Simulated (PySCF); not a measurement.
**Frontier orbitals and the lowest excitations**

Mo(CNtBu)(CO)5, C10H9MoNO5 (singlet state).
Cartesian coordinates in Å at the PBE0-D3(BJ)/def2-SVP level; atoms count from 1:
```
atom  x, y, z in Å
Mo1   -0.0084   -0.0106   -2.6330
C2    -0.0183   -0.0003   -0.5223
N3    -0.0217    0.0047    0.6484
C4    -0.0094    0.0099    2.0783
C5     1.4472    0.1027    2.5394
C6    -0.8095    1.2239    2.5561
C7    -0.6517   -1.2918    2.5631
H8     1.9149    1.0262    2.1687
H9     1.4873    0.1067    3.6383
H10    2.0280   -0.7551    2.1712
H11   -0.8162    1.2535    3.6552
H12   -1.8488    1.1699    2.2014
H13   -0.3618    2.1565    2.1836
H14   -0.0906   -2.1632    2.1961
H15   -1.6893   -1.3699    2.2075
H16   -0.6562   -1.3158    3.6623
C17    0.0061   -0.0204   -4.6623
O18    0.0170   -0.0257   -5.8085
C19    2.0368   -0.0093   -2.6042
O20    3.1808   -0.0124   -2.5843
C21   -2.0546   -0.0156   -2.6283
O22   -3.1989   -0.0169   -2.6203
C23   -0.0165    2.0353   -2.6272
O24   -0.0195    3.1797   -2.6215
C25    0.0017   -2.0560   -2.6050
O26    0.0100   -3.2000   -2.5827
```

Method used: TDDFT CAM-B3LYP/def2-SVPD, vertical, gas phase, core orbitals frozen in the response, def2 core potentials past Kr (PySCF 2.14.0, density-fitted response routines). Spin–orbit coupling is left out.

Frontier orbitals with the atoms that hold most of them (Löwdin shares over 4%, at most four atoms; ? is withheld):

| orbital | ε (eV) | atoms |
| --- | --- | --- |
| LUMO+2 | -0.15 | C21 12%, C19 12%, C23 11%, C25 11% |
| LUMO+1 | -0.16 | C23 12%, C25 12%, C19 11%, C21 11% |
| LUMO | ? | C21 12%, C23 12%, C25 12%, C19 12% |
| HOMO | -7.43 | Mo1 52%, C17 7%, O18 6%, N3 5% |
| HOMO-1 | -7.44 | Mo1 52%, C17 7%, O18 6%, N3 5% |
| HOMO-2 | -7.67 | Mo1 52%, C23 6%, C19 6%, C21 6% |
| HOMO-3 | -11.44 | N3 20%, C4 17%, C5 16%, C2 14% |

Question: What is the LUMO energy, and the HOMO–LUMO gap?

Answer: ε(LUMO) = -0.31 eV; the gap is 7.13 eV (0.2619 hartree).

Question: How does S1 compare with the orbital gap of 7.13 eV?

Answer: S1 is at 3.69 eV (f = 0.0000), 3.44 eV below the gap, made of HOMO-1/HOMO→LUMO+1/LUMO+2 (99%). Its leading pair isn't HOMO and LUMO; the energies of that pair differ by 7.28 eV. 

For S1 the Löwdin share of molybdenum is 52% in HOMO and at most 12% in LUMO+1.

Next come S2 at 3.70 eV (f 0.0000), HOMO-1/HOMO→LUMO+1/LUMO+2 (53%), HOMO-2→LUMO (46%); S3 at 3.76 eV (f 0.0041), HOMO-1/HOMO→LUMO (≥70%), HOMO-2→LUMO+1/LUMO+2 (≥21%); S4 at 3.76 eV (f 0.0039), HOMO-1/HOMO→LUMO (≥70%), HOMO-2→LUMO+1/LUMO+2 (≥22%); S5 at 3.87 eV (f 0.0000), HOMO-2→LUMO (53%), HOMO-1/HOMO→LUMO+1/LUMO+2 (46%).

Orbitals of the list HOMO-3 to LUMO+2 that lie within 0.01 eV of each other are written together with a slash and their weights summed (≥ marks a lower bound); for degenerate orbitals outside that list single weights are arbitrary.

On 2 threads of an AMD EPYC 9R45 (shared host), this took 2.8 min wall, 6.2 min CPU (grids of density and orbitals included) and 4.5 GiB of memory at its peak.
